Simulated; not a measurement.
CH5FO2Si can be A, `OCO[SiH2]F`, or B, `O[SiH2]OCF`.

Computed with an electronic-structure code on PBE0-D4/def2-TZVP structures; ΔE is electronic, products minus reactants. CBS: MP2 limit from def2 TZ/QZ plus the TZ coupled-cluster correction, frozen cores. DFT in def2-TZVPP. B3LYP here is the variant with VWN-RPA as its local correlation; programs differ in this. One conformer a species, not always the lowest.

(1) Which isomer does CCSD(T)/CBS put lower? Give the gap. (An estimate is asked.)

(2) Give E(B) − E(A) in kJ/mol with ωB97M-V, B3LYP-D4, PBE0-D4, HF/def2-TZVPP, CCSD/def2-TZVPP, B2PLYP, MP2/def2-TZVPP. (Best estimate.)

Largest T1 diagnostic: 0.012.

Results:

(1) Computed: A, by 44.1 kJ/mol.

(2) Computed: ωB97M-V 40.6, B3LYP-D4 40.4, PBE0-D4 40.4, HF/def2-TZVPP 40.5, CCSD/def2-TZVPP 43.0, B2PLYP 41.5, MP2/def2-TZVPP 44.5. None reverses the order clearly.

Wall-clock times of runs on species here: CCSD(T)/def2-TZVPP single point (2 runs), 2 to 3.5 min each. They ran on 4 threads of Arm Neoverse N1 or Arm Neoverse V1. Shared hosts; development build.
